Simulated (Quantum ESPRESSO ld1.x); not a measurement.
Task: The mean radii <r> (bohr) of the occupied orbitals of an atom or ion are listed with their occupations. Calculated with ld1.x of Quantum ESPRESSO 7.5: scalar-relativistic Kohn-Sham, LDA (Slater exchange, VWN5 correlation), spin-polarised, spherical densities, point nucleus.

orbital  occ.      <r>
1s          2  0.01299
2s          2  0.05455
2p          6  0.05133
3s          2   0.1408
3p          6   0.1459
3d         10   0.1329
4s          2   0.3036
4p          6   0.3285
4d         10   0.3398
4f         14   0.3320
5s          2   0.6167
5p          6   0.6880
5d         10   0.7736

Name the element and its charge. Open shells, if any, are filled with parallel spins first.

Result: Z = 95, americium, charge +17: Am17+ in [Xe] 4f14 5d10. The 1s radius gives Z: for a bare nucleus <r> = (2 gamma + 1)/(2Z) with gamma = sqrt(1 - (Z/c)^2), 0.01285 bohr for Z = 95, and screening makes it slightly larger (0.01299 here). The occupations add up to 78, and the charge is Z minus that.

Run time: the run behind this took 0.95 s of wall time on one thread (processor not recorded).
